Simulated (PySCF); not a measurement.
These are r2SCAN-D4/def2-TZVP (PySCF) values and carry that method's errors.

```python
import json, numpy as np
from pyscf import gto, dft
from fastk import lowrank_exchange
atoms = """
N     -2.559753    -0.037663    -0.150489
Si    -0.949452     0.392571     0.263945
O     -0.573960    -0.073603     1.805326
Si     0.752341    -0.631119    -0.979146
Si     2.839950    -0.291239     0.017640
H     -2.824999    -0.988667    -0.355702
H     -3.151400     0.620880    -0.632341
H     -0.928849     1.875377     0.105778
H     -1.224766     0.142751     2.481536
H      0.486633    -2.096534    -1.080632
H      0.757555    -0.083458    -2.366622
H      3.947008    -0.827103    -0.820438
H      3.072990     1.164935     0.214144
H      2.885099    -0.960176     1.343361
"""
def scf(charge, spin, dm0=None):
    mol = gto.M(atom=atoms, basis='def2-tzvp', ecp={}, charge=charge, spin=spin, verbose=4, max_memory=5040)
    mf = dft.KS(mol, xc='r2scan').density_fit(auxbasis="def2-universal-jkfit")
    mf.disp = 'd4'
    mf.grids.level = 4
    mf.conv_tol = 1e-8
    mf.max_cycle = 60
    mf.kernel(dm0)
    if not mf.converged:
        mf = mf.newton().run(mf.mo_coeff, mf.mo_occ).undo_soscf()
    return mf
mf = scf(0, 0)
lowrank_exchange(mf)  # same exchange matrices as the stock routine, built faster for response steps
e, occ = np.ravel(mf.mo_energy), np.ravel(mf.mo_occ)
ev = 27.211386245988
occupied, empty = np.sort(e[occ > 0]) * ev, np.sort(e[occ == 0]) * ev
print("highest occupied levels (eV):", np.round(occupied[-6:], 3))
print("lowest empty levels (eV):", np.round(empty[:6], 3))
res = dict(converged=bool(mf.converged), energy=mf.e_tot, dispersion=float(mf.get_dispersion()) if mf.do_disp() else 0.0, nlc=bool(mf.do_nlc()), nao=mf.mol.nao, cycles=mf.cycles,
           occupied=occupied[-8:].tolist(), empty=empty[:8].tolist(), dipole=mf.dip_moment().tolist(), s2=float(mf.spin_square()[0]),
           mulliken=mf.mulliken_pop(verbose=3)[1].tolist(), meta_lowdin=mf.mulliken_meta(verbose=3)[1].tolist())
mf.grids = dft.gen_grid.Grids(mf.mol).set(level=2).build()  # coarser grid for the response steps
for singlet, n in ((True, 6), (False, 3)):
    td = mf.TDA(); td.singlet = singlet; td.nstates = n; td.conv_tol = 1e-4; td.kernel(); td.analyze(verbose=3)
    res["singlets" if singlet else "triplets"] = dict(e=(td.e * ev).tolist(), converged=np.ravel(td.converged).tolist(), f=td.oscillator_strength().tolist() if singlet else None)
dm = mf.make_rdm1()
res["vertical"] = []
for charge, spin in [(1, 1)]:
    ion = scf(charge, spin, np.array([dm / 2, dm / 2]) if dm.ndim == 2 else dm.sum(0))
    res["vertical"].append(dict(charge=charge, spin=spin, energy=ion.e_tot, converged=bool(ion.converged), s2=float(ion.spin_square()[0]), homo=float(np.ravel(ion.mo_energy)[np.ravel(ion.mo_occ) > 0].max() * ev)))
json.dump(res, open("result.json", "w"))
```

Output (fastk is a local helper that only speeds up exchange builds; the second block of atomic charges is the meta-Löwdin one):

```
nuclear repulsion = 357.781549534482
number of shells = 97
number of NR pGTOs = 353
number of NR cGTOs = 227
basis = def2-tzvp
ecp = {}

******** <class 'pyscf.df.df_jk.DFRKS'> ********
method = DFRKS
initial guess = minao
damping factor = 0
level_shift factor = 0
DIIS = <class 'pyscf.scf.diis.CDIIS'>
diis_start_cycle = 1
diis_space = 8
diis_damp = 0
SCF conv_tol = 1e-08
SCF conv_tol_grad = None
SCF max_cycles = 60
direct_scf = False
XC library pyscf.dft.libxc version 7.1.2
    S. Lehtola, C. Steigemann, M. J. T. Oliveira, and M. A. L. Marques,  SoftwareX 7, 1–5 (2018)
XC functionals = r2scan
    J. W. Furness, A. D. Kaplan, J. Ning, J. P. Perdew, and J. Sun,  J. Phys. Chem. Lett. 11, 8208–8215 (2020)
    J. W. Furness, A. D. Kaplan, J. Ning, J. P. Perdew, and J. Sun,  J. Phys. Chem. Lett. 11, 9248–9248 (2020)
    J. W. Furness, A. D. Kaplan, J. Ning, J. P. Perdew, and J. Sun,  J. Phys. Chem. Lett. 11, 8208–8215 (2020)
    J. W. Furness, A. D. Kaplan, J. Ning, J. P. Perdew, and J. Sun,  J. Phys. Chem. Lett. 11, 9248–9248 (2020)
radial grids:
    Treutler-Ahlrichs [JCP 102, 346 (1995); DOI:10.1063/1.469408] (M4) radial grids

becke partition: Becke, JCP 88, 2547 (1988); DOI:10.1063/1.454033
grids dens level: 4
symmetrized grids: False
small_rho_cutoff = 0
Initial guess from minao.
tot grids = 284264
Calc dispersion correction with DFTD4.
Parameters: xc=r2scan, atm=True
init E= -1003.83869409348
  HOMO = -0.289280855023052  LUMO = -0.0651863914057443  gap/eV = 6.09792
cycle= 1 E= -1003.73381302658  delta_E= 0.105  |g|= 0.895  |ddm|= 2.72
  HOMO = -0.110667893213815  LUMO = -0.00132869950780408  gap/eV = 2.97527
cycle= 2 E= -1003.30783857464  delta_E= 0.426  |g|= 1.69  |ddm|= 1.92
  HOMO = -0.220529921806017  LUMO = -0.0130760561315469  gap/eV = 5.64511
cycle= 3 E= -1003.8738097438  delta_E= -0.566  |g|= 0.159  |ddm|= 1.56
  HOMO = -0.234856650943376  LUMO = -0.0210664114669002  gap/eV = 5.81753
cycle= 4 E= -1003.87764244895  delta_E= -0.00383  |g|= 0.104  |ddm|= 0.166
  HOMO = -0.227545648601852  LUMO = -0.0205443842475004  gap/eV = 5.63279
cycle= 5 E= -1003.87974754732  delta_E= -0.00211  |g|= 0.0215  |ddm|= 0.075
  HOMO = -0.228178600760598  LUMO = -0.0191324934202463  gap/eV = 5.68843
cycle= 6 E= -1003.87986609083  delta_E= -0.000119  |g|= 0.00579  |ddm|= 0.0229
  HOMO = -0.22847971092617  LUMO = -0.0194971931586677  gap/eV = 5.68670
cycle= 7 E= -1003.87987567972  delta_E= -9.59e-06  |g|= 0.00133  |ddm|= 0.00587
  HOMO = -0.228414061740326  LUMO = -0.0194340169324936  gap/eV = 5.68664
cycle= 8 E= -1003.87987622789  delta_E= -5.48e-07  |g|= 0.000289  |ddm|= 0.00133
  HOMO = -0.228426359899862  LUMO = -0.0194481832043719  gap/eV = 5.68659
cycle= 9 E= -1003.87987625899  delta_E= -3.11e-08  |g|= 7.97e-05  |ddm|= 0.000321
  HOMO = -0.22843017149328  LUMO = -0.0194510964016566  gap/eV = 5.68661
cycle= 10 E= -1003.87987626139  delta_E= -2.4e-09  |g|= 2.29e-05  |ddm|= 0.000101
  HOMO = -0.228430762482961  LUMO = -0.0194504920396486  gap/eV = 5.68664
Extra cycle  E= -1003.87987626129  delta_E= 9.78e-11  |g|= 2.83e-05  |ddm|= 5.37e-05
converged SCF energy = -1003.87987626129
highest occupied levels (eV): [-8.639 -8.311 -8.05  -7.46  -7.349 -6.216]
lowest empty levels (eV): [-0.529 -0.435  0.139  0.351  0.647  1.177]
Calc dispersion correction with DFTD4.
Parameters: xc=r2scan, atm=True
Dipole moment(X, Y, Z, Debye): -2.60101,  0.16781, -0.15528
 ** Mulliken atomic charges  **
charge of    0N =     -0.63852
charge of    1Si =      0.51290
charge of    2O =     -0.52698
charge of    3Si =     -0.00508
charge of    4Si =      0.08980
charge of    5H =      0.23910
charge of    6H =      0.24188
charge of    7H =     -0.07160
charge of    8H =      0.31846
charge of    9H =     -0.03185
charge of   10H =     -0.03344
charge of   11H =     -0.03666
charge of   12H =     -0.03355
charge of   13H =     -0.02445
 ** Mulliken atomic charges  **
charge of    0N =     -0.74786
charge of    1Si =      0.89564
charge of    2O =     -0.76330
charge of    3Si =      0.04505
charge of    4Si =      0.22333
charge of    5H =      0.24167
charge of    6H =      0.24835
charge of    7H =     -0.14060
charge of    8H =      0.35077
charge of    9H =     -0.06514
charge of   10H =     -0.06756
charge of   11H =     -0.07570
charge of   12H =     -0.07561
charge of   13H =     -0.06903
tot grids = 106328

******** <class 'pyscf.tdscf.rks.TDA'> for <class 'pyscf.df.df_jk.DFRKS'> ********
nstates = 6 singlet
deg_eia_thresh = 1.000e-03
wfnsym = None
conv_tol = 0.0001
eigh lindep = 1e-12
eigh level_shift = 0
eigh max_cycle = 100

Excitation energies (eV)
[5.83094487 6.19873786 6.42456536 6.64506358 6.91176989 6.96509306]

** Singlet excitation energies and oscillator strengths **
Excited State   1:      5.83094 eV    212.63 nm  f=0.0130
Excited State   2:      6.19874 eV    200.02 nm  f=0.2245
Excited State   3:      6.42457 eV    192.98 nm  f=0.0069
Excited State   4:      6.64506 eV    186.58 nm  f=0.0150
Excited State   5:      6.91177 eV    179.38 nm  f=0.0260
Excited State   6:      6.96509 eV    178.01 nm  f=0.0652

******** <class 'pyscf.tdscf.rks.TDA'> for <class 'pyscf.df.df_jk.DFRKS'> ********
nstates = 3 triplet
deg_eia_thresh = 1.000e-03
wfnsym = None
conv_tol = 0.0001
eigh lindep = 1e-12
eigh level_shift = 0
eigh max_cycle = 100

Excitation energies (eV)
[5.17133913 5.33191774 5.92778101]

** Triplet excitation energies and oscillator strengths **
Excited State   1:      5.17134 eV    239.75 nm  f=0.0000
Excited State   2:      5.33192 eV    232.53 nm  f=0.0000
Excited State   3:      5.92778 eV    209.16 nm  f=0.0000

nuclear repulsion = 357.781549534482
number of shells = 97
number of NR pGTOs = 353
number of NR cGTOs = 227
basis = def2-tzvp
ecp = {}

******** <class 'pyscf.df.df_jk.DFUKS'> ********
method = DFUKS
initial guess = minao
damping factor = 0
level_shift factor = 0
DIIS = <class 'pyscf.scf.diis.CDIIS'>
diis_start_cycle = 1
diis_space = 8
diis_damp = 0
SCF conv_tol = 1e-08
SCF conv_tol_grad = None
SCF max_cycles = 60
direct_scf = False
number electrons alpha = 33  beta = 32
XC library pyscf.dft.libxc version 7.1.2
    S. Lehtola, C. Steigemann, M. J. T. Oliveira, and M. A. L. Marques,  SoftwareX 7, 1–5 (2018)
XC functionals = r2scan
    J. W. Furness, A. D. Kaplan, J. Ning, J. P. Perdew, and J. Sun,  J. Phys. Chem. Lett. 11, 8208–8215 (2020)
    J. W. Furness, A. D. Kaplan, J. Ning, J. P. Perdew, and J. Sun,  J. Phys. Chem. Lett. 11, 9248–9248 (2020)
    J. W. Furness, A. D. Kaplan, J. Ning, J. P. Perdew, and J. Sun,  J. Phys. Chem. Lett. 11, 8208–8215 (2020)
    J. W. Furness, A. D. Kaplan, J. Ning, J. P. Perdew, and J. Sun,  J. Phys. Chem. Lett. 11, 9248–9248 (2020)
radial grids:
    Treutler-Ahlrichs [JCP 102, 346 (1995); DOI:10.1063/1.469408] (M4) radial grids

becke partition: Becke, JCP 88, 2547 (1988); DOI:10.1063/1.454033
grids dens level: 4
symmetrized grids: False
small_rho_cutoff = 0
tot grids = 284264
Calc dispersion correction with DFTD4.
Parameters: xc=r2scan, atm=True
init E= -1003.87949654089
  alpha nocc = 33  HOMO = -0.22842908527528  LUMO = -0.0194504589288183
  beta  nocc = 32  HOMO = -0.270071689592033  LUMO = -0.228429085275279

WARN: HOMO -0.22842908527528 >= LUMO -0.228429085275279

cycle= 1 E= -1003.51534729224  delta_E= 0.364  |g|= 0.248  |ddm|= 0.513
  alpha nocc = 33  HOMO = -0.457163798274368  LUMO = -0.241996579763654
  beta  nocc = 32  HOMO = -0.456402635906404  LUMO = -0.453020058283509
  HOMO = -0.456402635906  LUMO = -0.453020058284  gap/eV = 0.09204
cycle= 2 E= -1003.27498823523  delta_E= 0.24  |g|= 0.627  |ddm|= 0.79
  alpha nocc = 33  HOMO = -0.450487490253794  LUMO = -0.210960960013698
  beta  nocc = 32  HOMO = -0.45736993353392  LUMO = -0.423774788540903
  HOMO = -0.450487490254  LUMO = -0.423774788541  gap/eV = 0.72689
cycle= 3 E= -1003.54457121904  delta_E= -0.27  |g|= 0.12  |ddm|= 0.667
  alpha nocc = 33  HOMO = -0.440431282657705  LUMO = -0.19533038253422
  beta  nocc = 32  HOMO = -0.443570460028557  LUMO = -0.413676816626501
  HOMO = -0.440431282658  LUMO = -0.413676816627  gap/eV = 0.72803
cycle= 4 E= -1003.55340992567  delta_E= -0.00884  |g|= 0.0859  |ddm|= 0.231
  alpha nocc = 33  HOMO = -0.447885407599523  LUMO = -0.199734953017946
  beta  nocc = 32  HOMO = -0.447506383655139  LUMO = -0.413737733228131
  HOMO = -0.447506383655  LUMO = -0.413737733228  gap/eV = 0.91889
cycle= 5 E= -1003.55809245662  delta_E= -0.00468  |g|= 0.0327  |ddm|= 0.0913
  alpha nocc = 33  HOMO = -0.446128167709532  LUMO = -0.197148808992889
  beta  nocc = 32  HOMO = -0.447983579676699  LUMO = -0.411029993900661
  HOMO = -0.44612816771  LUMO = -0.411029993901  gap/eV = 0.95507
cycle= 6 E= -1003.55884630993  delta_E= -0.000754  |g|= 0.0141  |ddm|= 0.0528
  alpha nocc = 33  HOMO = -0.447480944555952  LUMO = -0.197898955947951
  beta  nocc = 32  HOMO = -0.448800910863481  LUMO = -0.41076523786529
  HOMO = -0.447480944556  LUMO = -0.410765237865  gap/eV = 0.99909
cycle= 7 E= -1003.55897982986  delta_E= -0.000134  |g|= 0.00619  |ddm|= 0.0166
  alpha nocc = 33  HOMO = -0.447646435188025  LUMO = -0.198158738835087
  beta  nocc = 32  HOMO = -0.449031552670433  LUMO = -0.410558252969482
  HOMO = -0.447646435188  LUMO = -0.410558252969  gap/eV = 1.00922
cycle= 8 E= -1003.55899510939  delta_E= -1.53e-05  |g|= 0.00469  |ddm|= 0.00739
  alpha nocc = 33  HOMO = -0.447963635906083  LUMO = -0.198241619591251
  beta  nocc = 32  HOMO = -0.449088004125884  LUMO = -0.410499016492355
  HOMO = -0.447963635906  LUMO = -0.410499016492  gap/eV = 1.01946
cycle= 9 E= -1003.55900516838  delta_E= -1.01e-05  |g|= 0.000941  |ddm|= 0.00377
  alpha nocc = 33  HOMO = -0.448028262746747  LUMO = -0.198291219897535
  beta  nocc = 32  HOMO = -0.449119202860744  LUMO = -0.410460554120199
  HOMO = -0.448028262747  LUMO = -0.41046055412  gap/eV = 1.02227
cycle= 10 E= -1003.55900577053  delta_E= -6.02e-07  |g|= 0.00037  |ddm|= 0.00124
  alpha nocc = 33  HOMO = -0.448009979244316  LUMO = -0.198278300562583
  beta  nocc = 32  HOMO = -0.449137604514359  LUMO = -0.410422730524371
  HOMO = -0.448009979244  LUMO = -0.410422730524  gap/eV = 1.02280
cycle= 11 E= -1003.55900588927  delta_E= -1.19e-07  |g|= 0.000117  |ddm|= 0.000483
  alpha nocc = 33  HOMO = -0.448030035933705  LUMO = -0.198299648115932
  beta  nocc = 32  HOMO = -0.449162190384929  LUMO = -0.410443542103495
  HOMO = -0.448030035934  LUMO = -0.410443542103  gap/eV = 1.02278
cycle= 12 E= -1003.55900589844  delta_E= -9.18e-09  |g|= 6.07e-05  |ddm|= 0.000174
  alpha nocc = 33  HOMO = -0.448012763277065  LUMO = -0.198282466951775
  beta  nocc = 32  HOMO = -0.449139725829277  LUMO = -0.410428866958638
  HOMO = -0.448012763277  LUMO = -0.410428866959  gap/eV = 1.02271
Extra cycle  E= -1003.55900589484  delta_E= 3.6e-09  |g|= 9.14e-05  |ddm|= 0.000166
converged SCF energy = -1003.55900589484  <S^2> = 0.75978581  2S+1 = 2.009762
```

Cost: around 16 core-minutes (rough).
